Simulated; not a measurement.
Task: The rutherfordium ion Rf3+, [Rn] 5f14 7s1. Method: non-relativistic Kohn-Sham, r2SCAN, spin-polarised, spherical densities, point nucleus; meta-GGA in the generalised Kohn-Sham scheme; computed with a radial shooting solver on a logarithmic mesh with Libxc functionals. Every spin shell is full or empty, so the densities are truly spherical. Functionals are evaluated on that one density, not self-consistently. Rank these exchange functionals by their error against the exact value of the orbitals, and give that value: LDA, B88, revPBE, RPBE, PW91, AM05, SOGGA, APBE, TPSS, r2SCAN, TASK, MVS.

Result: Exact: -527.374 hartree. From best to worst, with 100 (|E| - |E exact|)/|E exact| (equal figures are ties): MVS +0.04, PW91 +0.05, B88 +0.06, APBE +0.20, RPBE -0.22, r2SCAN -0.23, revPBE -0.25, TPSS -0.48, SOGGA -1.61, TASK -1.63, AM05 -3.21, LDA -3.36.

Timing: the calculation behind this took 0.32 s of wall time on one thread of Arm Neoverse V2. The host was shared with other jobs.
